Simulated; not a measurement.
# Abstraction of H: C2H7Sb + GeH(CH3)(CN) → C2H6Sb + GeH2(CH3)(CN)

Species: C2H7Sb `C[CH2][SbH2]`, singlet; GeH(CH3)(CN), doublet; C2H6Sb `C[CH2][SbH]`, doublet; GeH2(CH3)(CN), singlet. A radical takes H: the energy is the difference in strength between the Sb–H bond broken and the Ge–H bond made.

Shapes, held fixed at every level: PBE0-D4/def2-TZVP. Flexible molecules stand in one conformer, not always the lowest. Programs: an electronic-structure code. The zero-point and thermal change to 298 K, harmonic and unscaled (PBE0-D4/def2-TZVP), is +2.5 kJ/mol.

| level | kind | ΔH(298 K) (kJ/mol) | less CCSD(T)/def2-TZVPP |
| --- | --- | --- | --- |
| MP2/def2-TZVPP | perturbation theory | -88.6 | -9.8 |
| r2SCAN-D4/def2-TZVPP | meta-GGA | -69.5 | +9.3 |
| PBE0-D4/def2-TZVPP | global hybrid | -70.9 | +7.9 |
| r2SCAN0-D4/def2-TZVPP | global hybrid | -74.6 | +4.2 |
| wB97M-V/def2-TZVPP | range-separated hybrid | -76.2 | +2.6 |
| wB97X-V/def2-TZVPP | range-separated hybrid | -77.8 | +1.0 |
| CCSD/def2-TZVPP | coupled cluster or CI | -81.4 | -2.6 |
| CCSD(T)/def2-TZVPP | coupled cluster or CI | -78.8 | 0.0 |

The highest level, CCSD(T)/def2-TZVPP, gives ΔH(298 K) = -78.8 kJ/mol; the levels span -88.6 to -69.5. The column of differences is taken from that level and isn't an error. No measured value is set beside it here. Spin contamination: GeH(CH3)(CN) (⟨S²⟩ up to 0.79). Open shells run unrestricted. For atoms past krypton def2 sets carry core potentials with scalar relativity. Relativity is left out for Ge. Outer-core shells of Ge, Sb are correlated, in sets that cover them unevenly.

Timing: 27 timed runs behind this (inputs of 8 to 10 atoms) took 3.5 s to 4.5 min of wall time each (median 11 s), on 2 to 4 threads of AMD EPYC 7B13 (where recorded). Of these: PBE0-D4/def2-TZVPP single point (4 runs), 3.5 to 5.5 s each; CCSD(T)/def2-TZVPP single point (4 runs), 1.8 to 3.2 min each. The times give a sense of scale, and aren't a controlled comparison. Some hosts were shared, and the program was a development build.
